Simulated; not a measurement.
System: V, charge 1, quintet.

Total energies in aug-cc-pwCVTZ-DK, 12 correlated electrons, 5 frozen orbitals. Radicals and triplets start from unrestricted determinants; spin-orbit coupling is neglected. The -DK rows use spin-free X2C, correlate 3s3p of the metal (1s2s2p frozen) and give its partners the cc-pVXZ-DK valence sets. Open-shell metal atoms are single determinants, not pure terms. All rows use the 3d⁴ determinant, the lowest found in CCSD(T); Hartree-Fock alone puts another quintet lower, at -947.93512 Eh.

```tsv
method	program	energy (Eh)	minus CCSDT(Q) (mEh)
HF	unnamed code	-947.91861	439.97
MP2	unnamed code	-948.34274	15.85
CCSD	unnamed code	-948.34699	11.59
CCSD(T)	unnamed code	-948.35822	0.37
CCSDT(Q)	unnamed code	-948.35858	0.00
```

The program is a quantum-chemistry and plane-wave code.
